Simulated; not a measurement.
Harmonic frequencies (cm⁻¹) at PBE0-D4/def2-TZVP from the program: 24, 74, 111, 264, 385, 417, 431, 443, 628, 642, 712, 749, 838, 868, 2146, 2154, 2169, 2174.

Each molecule was computed in one conformer, which needn't be the lowest.

Task: Which molecule is it?
A. `[Cl][GeH2][GeH2][Cl]`
B. `F[Si](F)(Cl)[SiH2]Cl`
C. `C[SiH2][SiH](C)F`
D. `[Cl][GeH]([Cl])[GeH3]`

Result: A.

Wall-clock times of runs on species here: PBE0-D4/def2-TZVP vibrational analysis (4 runs), 1.8 to 2.3 min each. They ran on 4 threads of various AMD EPYC, Arm Neoverse and Intel Xeon processors. Shared hosts; development build.
